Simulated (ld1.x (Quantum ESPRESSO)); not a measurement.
# Sn (Z = 50): variants of one TM potential

Base potential:

```json
{
 "Element": "Sn",
 "Generator": "ld1.x (Quantum ESPRESSO) 7.5",
 "Type": "norm-conserving Troullier–Martins (Kleinman–Bylander form)",
 "Functional": "PBEsol",
 "Relativity": "fully relativistic",
 "Frozen core": "[Ar] 3d10",
 "Valence charge": "22",
 "Reference configuration": "4s2 4p6 4d10 5s1 5p0 (charge +3)",
 "Partial waves": "4p (bound): rc 1.20 bohr; 4d (bound): rc 1.10 bohr; 4s (bound): rc 0.85 bohr",
 "Local potential": "the s channel",
 "Core correction": "Bessel-smoothed model core inside 0.60 bohr"
}
```

Open shells are filled in proportion to 2j + 1 (rel_dist='average').

Occupied shells without a wave of their own: 5s. They enter only through the test configuration that unscreens the potential, and ld1.x also counts them in the model core charge.

Cutoffs, loose and tight: the cutoffs (Ry, on a coarse ladder) from which the occupation-weighted sum of valence levels, in a spherical-Bessel basis at the reference potential, stays within 10 and 1 mRy of its value at 400 Ry. They do not see the model core or the augmentation charge, which bear on the density cutoff. Test errors are all-electron minus pseudo excitation energies from the reference, over the configurations 4s2 4p6 4d10 5s2 5p2; 4s2 4p6 4d10 5s2 5p1; 4s2 4p6 4d10 5s2 5p0; 4s2 4p6 4d9 5s2 5p3; 4s2 4p6 4d10 5s1 5p2; 4s2 4p6 4d9 5s2 5p2; 4s2 4p6 4d10 5s2 5p2.3. A dash means not determined; rows that change the core or the reference have their own tests.

With those shells counted twice in exchange and correlation these files are broken, and their errors move erratically; no question is asked of them.

A true bound ghost makes a file unfit for plane-wave use even where its test errors are small: the radial tests pick states by their node count and pass the ghost by.

Cutoffs are not given where the Bessel-basis levels miss the radial ones by over 6 mRy, ghosts where they miss by over 20 mRy; a channel whose overlap is not positive is not tested.

```csv
change,outcome,"cutoff, loose","cutoff, tight",bound ghosts,largest test error (meV)
base,"generated, misses its reference levels by 0.28 eV",–,–,not determined,+387
wave 4s (bound): rc 0.85 bohr becomes 4s (bound): rc 0.52 bohr,failed: run_pseudo: Errors in PS-KS equation,–,–,–,–
wave 4p (bound): rc 1.20 bohr becomes 4p (bound): rc 1.08 bohr,"generated, misses its reference levels by 0.28 eV",–,–,not determined,-315
reference 4s2 4p6 4d10 5s2 5p1.5,"generated, misses its reference levels by 0.25 eV",–,–,none,-3498
"core [Kr] 4d10, valence charge 4; reference 5s2 5p2; waves now 5p (bound): rc 1.80 bohr; 5s (bound): rc 1.85 bohr; core correction none",generated,30 Ry,50 Ry,"p1/2, p3/2",+78
wave 4d (bound): rc 1.10 bohr becomes 4d (bound): rc 1.68 bohr,"generated, misses its reference levels by 0.28 eV",–,–,not determined,+397
core correction Bessel-smoothed model core inside 0.80 bohr,"generated, misses its reference levels by 0.28 eV",–,–,not determined,+388
"type PAW; waves now 4s (bound): rc 0.85 bohr; 5s (bound): rc 0.85 bohr; 4p (bound): rcut 1.15, rcutus 1.20 bohr; 5p (bound): rcut 1.15, rcutus 1.20 bohr; 4d (bound): rcut 0.95, rcutus 1.10 bohr; 4d channel at -2.35 Ry: rcut 0.95, rcutus 1.10 bohr; local potential all-electron potential smoothed inside 0.95 bohr (lloc = -1); augmentation PSQ, radius 0.70 bohr",failed: invmat: error in DGETRF,–,–,–,–
wave 4d (bound): rc 1.10 bohr becomes 4d (bound): rc 0.68 bohr,"generated, misses its reference levels by 0.28 eV",–,–,not determined,+408
scalar-relativistic,"generated, misses its reference levels by 0.28 eV",180 Ry,over 300 Ry,none,-269
wave 4s (bound): rc 0.85 bohr becomes 4s (bound): rc 0.70 bohr,"generated, misses its reference levels by 0.51 eV",–,–,not determined,+689
```

Run times: 11 timed runs behind this (2 unconverged or failed) lasted 0.17 to 7.9 s of wall time each (median 2.5 s), on one thread (processor not recorded).
